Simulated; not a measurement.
Lr II, configuration [Rn] 5f14 7s1.75 6d0.25 (fractional occupations, a model configuration). Method: scalar-relativistic Kohn-Sham, BLYP, spin-unpolarised, spherical densities, finite nucleus; Fermi nuclear charge, rms radius 5.95 fm (estimated from 0.836 A^(1/3) + 0.57 fm); computed with a radial shooting solver on a logarithmic mesh with Libxc functionals.

Unscreened Slater integrals over Kohn-Sham orbitals (hartree). Empty in this configuration: 7p.

F0(6d,6d): 0.33817
F2(6d,6d): 0.17204
F4(6d,6d): 0.11166
F0(6d,7s): 0.30304
G2(6d,7s): 0.12858
F0(6d,5f): 0.43674
F2(6d,5f): 0.11578
F4(6d,5f): 0.056413
G1(6d,5f): 0.055713
G3(6d,5f): 0.042094
G5(6d,5f): 0.031753
F0(6d,6p): 0.41451
F2(6d,6p): 0.17852
G1(6d,6p): 0.18542
G3(6d,6p): 0.11458
F0(6d,7p): 0.23445
F2(6d,7p): 0.093540
G1(6d,7p): 0.071290
G3(6d,7p): 0.050048
F0(7s,7s): 0.28243
F0(7s,5f): 0.35924
G3(7s,5f): 0.017611
F0(7s,6p): 0.34567
G1(7s,6p): 0.038401
F0(7s,7p): 0.22692
G1(7s,7p): 0.11815
F0(5f,5f): 0.92186
F2(5f,5f): 0.45542
F4(5f,5f): 0.29745
F6(5f,5f): 0.21856
F0(5f,6p): 0.69052
F2(5f,6p): 0.28991
G2(5f,6p): 0.17673
G4(5f,6p): 0.13155
F0(5f,7p): 0.25820
F2(5f,7p): 0.034587
G2(5f,7p): 0.0088335
G4(5f,7p): 0.0077790
F0(6p,6p): 0.59855
F2(6p,6p): 0.32599
F0(6p,7p): 0.25168
F2(6p,7p): 0.053856
G0(6p,7p): 0.0093590
G2(6p,7p): 0.012756
F0(7p,7p): 0.19869
F2(7p,7p): 0.10873

Derived for the open shells (J is the average intra-shell exchange parameter used in DFT+U). 6d: Racah B = F2/49 - 5 F4/441 = 0.002245 hartree, C = 35 F4/441 = 0.008862 hartree, C/B = 3.95, F4/F2 = 0.649, J = (F2 + F4)/14 = 0.02026 hartree.

The run behind this took 0.33 s of wall time on one thread (processor not recorded).
